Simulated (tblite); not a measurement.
C5H6Cl2.
Atom-mapped SMILES: `[CH2:1]=[CH:2][C:3](=[CH2:4])[CH:5]([Cl:6])[Cl:7]` (hydrogens: H8, H9 on C1; H10 on C2; H11, H12 on C4; H13 on C5)

Computed with GFN2-xTB (tblite), gas phase: nudged elastic band of 9 images (0 to 8), spring 0.2 eV/Å², climbing image at the end, force threshold 0.05 eV/Å. No saddle search or frequency run followed, so the top image need not be a first-order saddle, and its height can exceed the method's true barrier by a kcal/mol or more.

The band describes a rotation about C3–C5 (fully substituted alkene carbon, CHCl2 carbon), followed by the dihedral C2–C3–C5–Cl6, from the optimised start (61°) to a second optimised geometry at -158°.

Problem. How does the energy change from image to image?

Solution. 
| image | dihedral (°) | E (kcal/mol) | C3–C5 (Å) | C2···Cl6 (Å) | largest true force (eV/Å) |
| --- | --- | --- | --- | --- | --- |
| 0 | 61 | 0.00 | 1.497 | 3.26 | 0.01 |
| 1 | 79 | 1.32 | 1.500 | 3.44 | 0.09 |
| 2 | 96 | 3.80 | 1.505 | 3.64 | 0.09 |
| 3 | 114 | 5.94 | 1.510 | 3.83 | 0.06 |
| 4 | 132 | 6.63 | 1.513 | 3.97 | 0.05 |
| 5 | 150 | 5.59 | 1.512 | 4.07 | 0.08 |
| 6 | 166 | 3.37 | 1.507 | 4.11 | 0.10 |
| 7 | -177 | 1.18 | 1.502 | 4.11 | 0.06 |
| 8 | -158 | 0.37 | 1.500 | 4.06 | 0.01 |

Barriers of this band. The top is image 4 at 132°: 6.63 kcal/mol forward and 6.26 kcal/mol back; the end lies 0.37 kcal/mol above the start. The central bond is 0.016 Å longer at the top than at the start.

Problem. What rate follows at 350 K for crossing this barrier forward?

Solution. Taking the electronic barrier for the free energy of activation (no zero-point or entropy terms, transmission 1), rate = (kT/h)·exp(−ΔE/kT) ≈ 5 × 10^8 s⁻¹, whose inverse is 2 × 10^-9 s. An error of 1 kcal/mol in the barrier changes this by a factor of 4, and the method and the loose band can each miss by that much or more.

Problem. How would the two end points share their population at 350 K, from these energies alone?

Solution. exp(−ΔE/kT) with ΔE = 0.016 eV gives 0.59 for the higher one (end) against 1 for the lower, without vibrational, rotational or degeneracy terms. GFN2-xTB can put conformers this close in the wrong order.

Problem. How long is the path, and how are the images spaced?

Solution. Cartesian distances between aligned neighbours (all atoms, Å): 0.72, 0.72, 0.74, 0.72, 0.74, 0.72, 0.72, 0.80; the sum is 5.88 Å, and the top lies 49 % of the way along.

What follows is the cost of the whole band run. Hardware: an Intel Xeon Platinum 8259CL at 2.50 GHz with one thread, no GPU, shared host with 96 logical CPUs at a one-minute load of 34. Cost: 6.6 s wall, 0.18 GiB resident at most.
